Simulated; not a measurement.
C2H5BFN can be A, `CN1BC1F`, or B, `BC(=N)CF`.

Program: an electronic-structure code. Geometries: PBE0-D4/def2-TZVP. ΔE: electronic, gas phase. CCSD(T)/CBS adds triple-zeta CCSD(T) − MP2 to the extrapolated MP2 energy (def2 sets, frozen cores). Functionals use def2-TZVPP. B3LYP here is the variant with VWN-RPA as its local correlation; programs differ in this. One conformer a species, not always the lowest.

Task: Which is lower in electronic energy at CCSD(T)/CBS, and by how much? (Estimate.)

Result: The calculation gave: A, by 71.8 kJ/mol.

Task: Give E(B) − E(A) in kJ/mol with HF/def2-TZVPP, LDA (SPW92), CCSD(T)/def2-SVP, PBE-D4, B2PLYP, CCSD/def2-TZVPP, B3LYP-D4. (Best estimate.)

Result: The calculation gave: HF/def2-TZVPP 39.8, LDA (SPW92) 125.4, CCSD(T)/def2-SVP 81.6, PBE-D4 93.1, B2PLYP 73.0, CCSD/def2-TZVPP 64.6, B3LYP-D4 72.5. None reverses the order clearly.

Task: Does the order hold for the free energy at 298.15 K (harmonic terms from PBE0-D4)? (Best estimate.)

Result: the program gave: Yes: G(B) − G(A) = +60.1 kJ/mol, for one conformer each.

Largest T1 diagnostic: 0.013.

At CCSD(T), def2-SVP lies +9.8 kJ/mol from the extrapolated value and def2-TZVPP −5.2 kJ/mol. Leaving LDA and LC-ωPBE aside and taking each functional with its dispersion term where it has one, the values, not all of them listed here, spread over 24.6 kJ/mol, from BHLYP-D4 to PBE-D4. LDA lies +31.9 kJ/mol from PBE without D4.

Wall times of runs on species here (10 atoms): PBE-D4/def2-TZVPP single point (2 runs), 3.6 to 9 s each; BHLYP-D4/def2-TZVPP single point (2 runs), 3.9 to 12 s each; CCSD(T)/def2-SVP single point (2 runs), 7 to 19 s each; PBE0-D4/def2-TZVP vibrational analysis (2 runs), 3.1 to 9.2 min each. They ran on 2 threads of AMD EPYC or Arm Neoverse V1. The hosts were shared with other jobs. The program was a development build.
